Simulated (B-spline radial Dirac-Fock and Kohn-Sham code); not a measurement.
Method: relaxed Dirac-Fock hole states (ΔSCF) with Breit and QED corrections and a finite nucleus. Computed with a radial B-spline solver. Correlation and solid-state effects are left out.

Question: An atom or ion in its tabulated ground configuration has these computed binding energies (the last is its least bound level). Which is it?

```
level  binding energy (eV)
   1s              69219.6
   2s              13484.5
2p1/2              12936.5
3p1/2               4198.0
3d3/2               3524.1
   4s               2046.7
   4p               1885.3
```

Answer: Ta³⁹⁺: Z = 73 with 34 electrons, [Ar] 3d10 4s2 4p4. The hydrogen-like estimate √(E/Ry) = 71.3 for the K level lies 1.7 below Z (screening lowers it, relativity raises it); the outermost level, at 1885.3 eV, fixes the charge.

Question: An atom or ion in its tabulated ground configuration has these computed binding energies (the last is its least bound level). Which is it?

```tsv
level	binding energy (eV)
K	107848.4
L1	26327.6
L2,3	23987.5
```

Answer: Rn⁷⁹⁺: Z = 86 with 7 electrons, [He] 2s2 2p3. The hydrogen-like estimate √(E/Ry) = 89.0 for the K level lies 3.0 above Z (screening lowers it, relativity raises it); the outermost level, at 23987.5 eV, fixes the charge.
